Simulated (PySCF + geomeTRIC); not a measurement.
Species: H$_{6}$O$_{2}$Si$_{2}$, SMILES `O[SiH2]O[SiH3]` (H–O–Si–O torsion -72°, O–Si–O–Si torsion -69°) (charge 0, multiplicity 1).

Task: Give a relaxed geometry from PBE0-D4/def2-TZVP (PySCF + geomeTRIC).

Result: This is not unique; one that fits is the end point of this relaxation, one of several conformers (outside a Z-matrix the atoms follow the SMILES, hydrogens last).
Cartesian coordinates (Å) in one orientation:
```xyz
10

O      2.304     0.803     0.219
Si     1.468    -0.562     0.573
O      0.190    -0.779    -0.415
Si    -1.289    -0.228    -0.850
H      2.829     0.819    -0.582
H      1.005    -0.377     1.965
H      2.323    -1.763     0.409
H     -1.964     0.412     0.310
H     -2.096    -1.378    -1.324
H     -1.154     0.765    -1.946
```
